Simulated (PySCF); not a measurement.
Compound: Ag(dadH)Cl2, C2H4AgCl2N2 (doublet state).
Bonds: Ag1–N2, Ag1–N5, Ag1–Cl10, Ag1–Cl11, N2–C3, C3–C4, C4–N5. Hydrogens: H6 on N2; H7 on C3; H8 on C4; H9 on N5.

Level of theory: PBE0-D3(BJ)/def2-SVP geometry optimisation, gas phase, def2 core potentials past Kr in PySCF.

Task: Give the optimised bond lengths and angles.

Result: 
```
              bond  length (Å)
    Ag1–N2, Ag1–N5       2.281
Ag1–Cl10, Ag1–Cl11       2.348
      N2–C3, C4–N5       1.268
      N2–H6, N5–H9       1.021
             C3–C4       1.488
      C3–H7, C4–H8       1.100
```

Bonds in one row agree within 0.01 Å and their mean is given. A selection of angles:
```
        angle  degrees
    N2–Ag1–N5     71.6
  N2–Ag1–Cl10    163.1
  N2–Ag1–Cl11     93.9
Cl10–Ag1–Cl11    101.9
    Ag1–N2–C3    116.3
    Ag1–N2–H6    126.3
     C3–N2–H6    116.9
     N2–C3–C4    117.6
     N2–C3–H7    124.0
     C4–C3–H7    118.5
     C3–C4–H8    118.5
    Ag1–N5–C4    116.5
```

Torsions: N5–Ag1–N2–C3 -3° (synperiplanar); N2–Ag1–N5–C4 -2° (synperiplanar); Ag1–N2–C3–C4 7° (synperiplanar); N2–C3–C4–N5 -9° (synperiplanar); C3–C4–N5–Ag1 7° (synperiplanar). The mirror-image conformer, all signs reversed, is as good.

N2 (nitrogen bonded to Ag, C and H) is planar (angles 126.3°, 116.9° and 116.3°, sum 359.5°, 0.06 Å off the plane of its three neighbours). Ag1 (silver bonded to 2 Cl and 2 N) has angles from 71.6° to 163.4°. C3 (carbon bonded to C, N and H) is planar (angles 124.0°, 118.5° and 117.6°, sum 360.0°, 0.00 Å off the plane of its three neighbours).

Point group: C2 (tolerance 0.08 Å). No frequency check. ⟨S²⟩ = 0.755 (exact for a doublet: 0.75).

For an open-shell metal species like this, the optimisation's SCF solution wasn't tested for stability and no frequencies at its level were run, so a lower state or another shape may exist.

Time and hardware: the PBE0-D3(BJ)/def2-SVP geometry optimisation behind this (11 atoms in its input) took 3.3 min on one thread (processor not recorded).
